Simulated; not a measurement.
Born–Oppenheimer molecular dynamics of Cl2H2OSn (6 atoms, charge 0, multiplicity 1). It starts from a relaxed structure.

All numbers below come from RKS PBE0-D4/def2-SVP.

```
ensemble        : NVT, Langevin thermostat
time step       : 0.5 fs
steps asked     : 100
set temperature : 300 K
friction        : 0.005 /fs
seed            : 993904
```

Frames 2.5 fs apart, positions in Å, forces in eV/Å.

Velocities at 20 fs (Å/ps):

```
Sn -1.56 0.40 -0.40
O 2.66 -1.30 2.19
H -16.41 -8.64 -18.92
Cl 0.45 4.53 0.16
H -5.85 -7.28 11.11
Cl 3.90 -1.60 1.77
```

```xyz
6
Properties=species:S:1:pos:R:3:forces:R:3 time_fs=20 energy_less_start_eV=0.059 T=197
Sn -0.189 0.087 -0.072 0.80 0.31 0.24
O -0.368 0.174 1.872 -0.19 0.17 0.11
H -0.611 -0.674 2.254 0.00 -0.22 0.15
Cl 2.125 -0.117 -0.423 -0.17 0.06 -0.09
H -0.833 1.482 -0.743 -0.10 0.21 -0.21
Cl -1.093 -1.883 -0.827 -0.34 -0.52 -0.21
6
Properties=species:S:1:pos:R:3:forces:R:3 time_fs=22.5 energy_less_start_eV=0.080 T=149
Sn -0.192 0.088 -0.073 0.99 0.18 0.45
O -0.363 0.171 1.879 -0.38 -0.50 0.20
H -0.650 -0.697 2.216 0.18 0.36 0.02
Cl 2.126 -0.105 -0.422 -0.24 0.07 -0.09
H -0.849 1.467 -0.722 -0.21 0.44 -0.35
Cl -1.084 -1.888 -0.822 -0.35 -0.55 -0.22
6
Properties=species:S:1:pos:R:3:forces:R:3 time_fs=25 energy_less_start_eV=0.086 T=161
Sn -0.196 0.088 -0.075 0.97 0.47 0.43
O -0.359 0.166 1.884 -0.44 -0.67 0.08
H -0.678 -0.706 2.187 0.23 0.49 0.07
Cl 2.128 -0.093 -0.422 -0.30 0.08 -0.09
H -0.875 1.475 -0.727 -0.10 0.22 -0.26
Cl -1.076 -1.892 -0.819 -0.37 -0.59 -0.22
6
Properties=species:S:1:pos:R:3:forces:R:3 time_fs=27.5 energy_less_start_eV=0.093 T=166
Sn -0.199 0.089 -0.075 0.80 0.93 0.33
O -0.358 0.157 1.890 -0.04 0.38 -0.44
H -0.695 -0.693 2.164 -0.18 -0.57 0.48
Cl 2.126 -0.081 -0.422 -0.32 0.09 -0.09
H -0.902 1.497 -0.748 0.11 -0.21 -0.04
Cl -1.067 -1.896 -0.815 -0.38 -0.62 -0.24
6
Properties=species:S:1:pos:R:3:forces:R:3 time_fs=30 energy_less_start_eV=0.102 T=176
Sn -0.203 0.090 -0.075 0.69 1.21 0.26
O -0.356 0.148 1.895 -0.24 -0.11 -0.35
H -0.726 -0.703 2.161 0.02 -0.06 0.29
Cl 2.124 -0.067 -0.421 -0.33 0.09 -0.09
H -0.918 1.511 -0.777 0.25 -0.49 0.13
Cl -1.059 -1.900 -0.812 -0.39 -0.64 -0.24
6
Properties=species:S:1:pos:R:3:forces:R:3 time_fs=32.5 energy_less_start_eV=0.102 T=193
Sn -0.206 0.092 -0.075 0.72 1.05 0.38
O -0.357 0.140 1.900 -0.59 -0.84 -0.15
H -0.761 -0.715 2.171 0.39 0.72 -0.02
Cl 2.121 -0.052 -0.422 -0.32 0.09 -0.08
H -0.916 1.492 -0.800 0.19 -0.38 0.12
Cl -1.051 -1.903 -0.810 -0.39 -0.64 -0.24
6
Properties=species:S:1:pos:R:3:forces:R:3 time_fs=35 energy_less_start_eV=0.084 T=237
Sn -0.209 0.095 -0.074 0.89 0.61 0.62
O -0.359 0.128 1.905 -0.21 -0.01 -0.49
H -0.782 -0.695 2.179 0.02 -0.06 0.19
Cl 2.117 -0.037 -0.423 -0.30 0.09 -0.07
H -0.892 1.456 -0.822 -0.02 -0.01 -0.02
Cl -1.043 -1.907 -0.810 -0.38 -0.62 -0.23
6
Properties=species:S:1:pos:R:3:forces:R:3 time_fs=37.5 energy_less_start_eV=0.093 T=194
Sn -0.211 0.098 -0.073 1.03 0.17 0.81
O -0.360 0.116 1.908 0.14 0.66 -0.74
H -0.804 -0.677 2.192 -0.32 -0.67 0.34
Cl 2.114 -0.020 -0.425 -0.29 0.08 -0.04
H -0.869 1.423 -0.847 -0.20 0.33 -0.16
Cl -1.037 -1.911 -0.810 -0.36 -0.57 -0.21
6
Properties=species:S:1:pos:R:3:forces:R:3 time_fs=40 energy_less_start_eV=0.091 T=175
Sn -0.213 0.101 -0.070 1.00 0.00 0.77
O -0.359 0.108 1.907 -0.50 -0.41 -0.18
H -0.834 -0.688 2.221 0.35 0.49 -0.20
Cl 2.112 -0.004 -0.426 -0.27 0.08 -0.03
H -0.864 1.409 -0.872 -0.24 0.38 -0.15
Cl -1.033 -1.915 -0.810 -0.34 -0.52 -0.20
6
Properties=species:S:1:pos:R:3:forces:R:3 time_fs=42.5 energy_less_start_eV=0.083 T=194
Sn -0.214 0.103 -0.068 0.77 0.24 0.43
O -0.359 0.099 1.904 -0.39 -0.17 -0.09
H -0.848 -0.672 2.245 0.26 0.32 -0.24
Cl 2.110 0.013 -0.426 -0.25 0.07 -0.02
H -0.872 1.423 -0.909 -0.06 0.01 0.11
Cl -1.030 -1.917 -0.811 -0.31 -0.47 -0.18
6
Properties=species:S:1:pos:R:3:forces:R:3 time_fs=45 energy_less_start_eV=0.098 T=208
Sn -0.214 0.107 -0.065 0.53 0.48 0.04
O -0.361 0.091 1.899 0.17 0.72 -0.33
H -0.853 -0.641 2.261 -0.29 -0.51 0.08
Cl 2.107 0.031 -0.426 -0.23 0.07 -0.01
H -0.879 1.440 -0.950 0.10 -0.33 0.38
Cl -1.027 -1.918 -0.812 -0.29 -0.42 -0.17
6
Properties=species:S:1:pos:R:3:forces:R:3 time_fs=47.5 energy_less_start_eV=0.104 T=201
Sn -0.213 0.111 -0.062 0.39 0.40 -0.17
O -0.364 0.086 1.892 -0.10 0.32 0.11
H -0.869 -0.637 2.286 0.01 -0.06 -0.23
Cl 2.104 0.049 -0.426 -0.16 0.06 0.00
H -0.875 1.441 -0.966 0.12 -0.38 0.45
Cl -1.024 -1.920 -0.812 -0.25 -0.34 -0.15
```

Of the whole run (50 fs, mean temperature of the second half 192 K): The mean temperature of the second half is 36 % below the set value. A run of 0.05 ps of so small a system gives no equilibrium averages.

Run time: 4.4 min on 2 threads of Arm Neoverse V1 (shared host), peak memory 0.19 GiB.
